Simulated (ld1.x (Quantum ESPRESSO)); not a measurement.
**Pseudopotential generation for P: TM, LDA (PZ), scalar-relativistic.**

phosphorus (P), norm-conserving Troullier–Martins (Kleinman–Bylander form), made with ld1.x (Quantum ESPRESSO) 7.5 (LDA (PZ), scalar-relativistic). Core [Ne], reference 3s1.75 3p3.25. Waves: 3p (bound): rc 1.40 bohr; 3d channel at -0.1 Ry: rc 1.55 bohr; 3s (bound): rc 1.55 bohr. Local part: the s channel. Core correction: a·sin(br)/r model core inside 0.75 bohr.

Problem. Does the generator finish with these settings?

Solution. Yes, a potential is produced and its reference levels are reproduced.

Problem. Estimate the cutoffs (Ry, on a coarse ladder) from which the occupation-weighted sum of valence levels, in a spherical-Bessel basis at the reference potential, stays within 10 and 1 mRy of its value at 400 Ry.

Solution. 40 Ry and 60 Ry.

Problem. Does the potential have ghost states?

Solution. No extra level below or beside the all-electron valence levels (p, d, s, f tested).

Problem. Tests: 3s2 3p3; 3s2 3p2; 3s2 3p1; 3s2 3p2.5; 3s2 3p3.3; 3s1 3p4; 3s0 3p5. Which has the largest error in its energy relative to the reference configuration, and how large is it?

Solution. 3s2 3p1, with +19 meV (all-electron minus pseudo) on +26.96 eV.

Cost: the run behind this needed 1.2 s (wall time) on one thread (processor not recorded).
